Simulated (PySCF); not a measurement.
**Removal energies of Th⁸⁰⁺ from EOM-IP-GCCSD**

Reference: closed-shell Th⁸⁰⁺, [Ne]; one electron is removed. Calculated with PySCF 2.14, two-component X2C-1e with screened spin-orbit coupling, an uncontracted even-tempered set (16 s from 18 bohr⁻², ratio 2.6; 14 p from 24 bohr⁻², ratio 2.6; 6 d from 24 bohr⁻², ratio 2.8; 3 f from 500 bohr⁻², ratio 2.8); frozen 1s2; the 50 highest virtual spinors dropped; of the others 52 kept and the rest restored at second order. No Breit or QED terms. Binding energies in eV.

```
level  Koopmans  second order  EOM-CCSD
2s1/2   28299.6       28295.7   28295.7
2p1/2   27642.0       27638.4   27638.5
2p3/2   24098.4       24096.6   24096.7
```

For comparison, the ionisation energy of Th⁸⁰⁺ is 24060 ± 150 eV (theoretical estimate listed by NIST; NIST Atomic Spectra Database, ionization energies).
